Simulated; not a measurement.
Spin polarisation of the 5f6 shell in Pu+. Start: [Rn] 5f(up 3, down 3) 7s(up 0.5, down 0.5); electrons of 5f are moved from spin down to spin up, other shells keep equal spins. All-electron calculation, non-relativistic Kohn-Sham, PBE, spin-polarised, spherical densities, point nucleus. Program: a radial shooting solver on a logarithmic mesh with Libxc functionals.

\begin{tabular}{lrrrrrr}
moment (Bohr magnetons) & E - E(0) (eV) & e(5f up) (eV) & e(5f down) (eV) & 7s down minus up (eV) & 6p down minus up (eV) & 6s down minus up (eV) \\ \hline
0 & 0.000 & -13.859 & -13.859 & 0.000 & 0.000 & 0.000 \\
1 & -0.145 & -14.138 & -13.559 & 0.045 & 0.331 & 0.419 \\
2 & -0.578 & -14.394 & -13.237 & 0.089 & 0.663 & 0.840 \\
3 & -1.302 & -14.630 & -12.893 & 0.135 & 0.996 & 1.263 \\
4 & -2.315 & -14.842 & -12.525 & 0.181 & 1.332 & 1.688 \\
5 & -3.620 & -15.032 & -12.133 & 0.227 & 1.671 & 2.118 \\
6 & -5.215 & -15.198 & -11.714 & 0.275 & 2.014 & 2.552 \\
\end{tabular}

At moment 6 the spin-polarisation energy is -5.215 eV and the 5f exchange splitting 3.483 eV, that is 0.581 eV per Bohr magneton; E = -I m^2/4 would give I = 0.579 eV.

Timing: 7 timed runs behind this took 0.27 to 0.29 s of wall time each (median 0.28 s), on one thread (processor not recorded).
